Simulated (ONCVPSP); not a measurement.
## Hardness and transferability of assorted potentials

Generated with ld1.x 7.5 (TM, RRKJ, ultrasoft, PAW), atompaw 4.2 or ONCVPSP 4.0.1. The cutoff is in Ry: for ld1.x and atompaw files where the sum of valence levels is converged to 10 mRy in a Bessel basis, for ONCV files where the hardest occupied wave has 1 mHa per electron of residual kinetic energy. The error is the largest all-electron minus pseudo excitation energy over each file’s own four to seven test configurations (ionisations up to +4, promotions, holes and added fractions of an electron), all of which were solved. The labels leave out finer settings (local radius, basis sizes, second energies), which also bear on the numbers. Spin-polarised tests are not counted. The rows are a selection from randomly drawn settings: files with unsolved tests, undetermined cutoffs or missed reference levels are left out.

A true bound ghost makes a file unfit for plane-wave use even where its test errors are small: the radial tests pick states by their node count and pass the ghost by.

| element | potential | cutoff (Ry) | largest error (meV) | bound ghosts |
| --- | --- | --- | --- | --- |
| N | ONCV, PBEsol, scalar-relativistic, rc 0.75/2.35/2.45 (spd), local smoothed, core correction no, reference 2s2 2p3, qcut 9.6/5.8/3.9, projectors 2/1/2 | 59 | +3129 | none |
| Fe | ONCV, PBE, fully relativistic, rc 1.50/1.20/1.80/1.20 (spdf), local f, core correction yes, reference 3s2 3p6 3d6 4s2, qcut 6.8/13/8.1/9.5, projectors 2/2/2/0 | 64 | -781 | none |
| Ce | ONCV, LDA (Perdew-Zunger), scalar-relativistic, rc 2.40/2.60/3.90 (spd), local smoothed, core correction yes, reference 5s2 5p6 5d1 6s2, qcut 5.3/4.2/3.8, projectors 2/2/1 | 18 | -19 | none |
| Pm | ONCV, LDA (Perdew-Wang 92), scalar-relativistic, rc 2.45/2.25/3.35 (spd), local smoothed, core correction yes, reference 5s2 5p6 5d1 6s1.75 6p0.25, qcut 5.7/7.1/4.8, projectors 2/2/3 | 26 | -2.7 | none |
| At | ONCV, PW91, scalar-relativistic, rc 1.15/1.35/1.85 (spd), local smoothed, core correction yes, reference 5s2 5p6 5d10 6s2 6p5, qcut 9.3/9.4/7.4, projectors 2/2/1 | 81 | -56 | none |
| Pa | ONCV, PBE, scalar-relativistic, rc 2.75/2.85/4.00/1.35 (spdf), local smoothed, core correction yes, reference 5f2 6s2 6p6 6d1 7s1.5, qcut 4.6/5.7/4.7/9, projectors 2/3/2/2 | 190 | -10 | s |

Question: Fill in the row for W: ONCV, PBE, scalar-relativistic, rc 1.55/1.45/1.80/0.85 (spdf), local smoothed, core correction yes, reference 4f13 5s2 5p6 5d5 6s2, qcut 9.1/9.4/5.8/18.7, projectors 2/2/1/1.

Answer: cutoff 329 Ry, largest error -596 meV, bound ghosts: s, p, d.

Question: Fill in the row for Ti: ONCV, PBE, scalar-relativistic, rc 1.60/1.70/2.50/2.10 (spdf), local smoothed, core correction yes, reference 3s2 3p6 3d2, qcut 8/8.8/5.6/4.7, projectors 2/3/2/2.

Answer: cutoff 47 Ry, largest error +501 meV, bound ghosts: none.

Question: Fill in the row for Cd: ONCV, LDA (Perdew-Zunger), scalar-relativistic, rc 1.60/0.90/1.70 (spd), local smoothed, core correction no, reference 4s2 4p6 4d10 5s2, qcut 8.3/8.2/10.1, projectors 2/2/2.

Answer: cutoff 409 Ry, largest error -12 meV, bound ghosts: s.

Time and hardware: 9 timed runs behind this needed 2.3 to 9.1 s of wall time each (median 4.9 s), on one thread (processor not recorded).
